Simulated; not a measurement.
Reactions of `C[S][Sn][Cl]`.

Computed with an electronic-structure code on PBE0-D4/def2-TZVP structures; ΔE is electronic, products minus reactants. CCSD(T)/CBS is the MP2 limit (def2-TZVPP, def2-QZVPP) plus CCSD(T) − MP2 in def2-TZVPP, frozen cores. This one scheme is used for every species, atoms too. DFT in def2-TZVPP. B3LYP here is the variant with VWN-RPA as its local correlation; programs differ in this. No spin–orbit coupling; open shells (•) take unrestricted orbitals. Spin–orbit coupling would lower the free atoms: a little for C, Cl, S; strongly for Sn. Elements past krypton have def2 core potentials. For Se, Sn outer-core shells are correlated without core-valence functions, so the limit isn't a true one: a few kJ/mol of doubt a bond, and 10 to 20 or more in all where bonds break to atoms. Scalar relativity is left out up to krypton. Each species was taken in one conformer, which may not be the lowest.

| reaction | B3LYP-D4 (eV) | HF/CBS(def2) (eV) | MP2/CBS(def2) (eV) | ωB97X-V (eV) |
| --- | --- | --- | --- | --- |
| `C[S][Sn][Cl]` + `O[Si](F)(O[SiH3])O[SiH3]` → `C[S][Sn][O][SiH3]` + `O[Si](F)(Cl)O[SiH3]` | 0.96 | 1.16 | 0.87 | 0.88 |
| `C[S][Sn][Cl]` → C• + Cl• + 3 H• + S• + Sn• | 23.74 | 16.87 | 24.27 | 23.85 |
| `C[S][Sn][Cl]` → `[CH2]` (triplet) + `[SH][Sn][Cl]` | 4.33 | 2.77 | 4.54 | 4.46 |
| `C[S][Sn][Cl]` + H₂O → `C[S][Sn][OH]` + HCl | 0.81 | 0.87 | 0.83 | 0.74 |
| `C[S][Sn][Cl]` + CH₃SH → `C[S][Sn][S]C` + HCl | 0.57 | 0.82 | 0.52 | 0.63 |
| `C[S][Sn][Cl]` + `[F][Al]([F])[SeH]` → `C[Se][Al]([F])[F]` + `[SH][Sn][Cl]` | -0.02 | -0.08 | -0.01 | -0.04 |
| `C[S][Sn][Cl]` + HCl → `[Cl][Sn][Cl]` + CH₃SH | -0.33 | -0.59 | -0.29 | -0.40 |
| `C[S][Sn][Cl]` + H₂O → `[OH][Sn][Cl]` + CH₃SH | 0.42 | 0.23 | 0.45 | 0.29 |
| `C[S][Sn][Cl]` + H–F → `C[S][Sn][F]` + HCl | 0.30 | 0.30 | 0.42 | 0.23 |
| `C[S][Sn][Cl]` + H–F → `[F][Sn][Cl]` + CH₃SH | -0.05 | -0.31 | 0.08 | -0.19 |

**Question.** Give the CCSD(T)/CBS values in the same order. (An estimate is asked.)

**Answer.** The program gave: 0.90, 23.87, 4.38, 0.79, 0.54, -0.01, -0.31, 0.41, 0.35, 0.00 eV.

Largest T1 diagnostic: 0.017, for `[OH][Sn][Cl]`.

Wall-clock times of runs on species here (2 to 14 atoms): PBE0-D4/def2-TZVPP single point (18 runs), 0.15 to 8.5 s each on 2 to 4 threads, plus one NVIDIA H100 GPU for 4 of the runs; PBE0-D4/def2-TZVP relaxation (18 runs), 0.65 s to 6.1 min each on 2 to 4 threads, plus one NVIDIA H100 GPU for 4 of the runs. They ran on various AMD EPYC, Arm Neoverse and Intel Xeon processors (where recorded). Some hosts and some GPUs were shared with other jobs. The program was a development build.
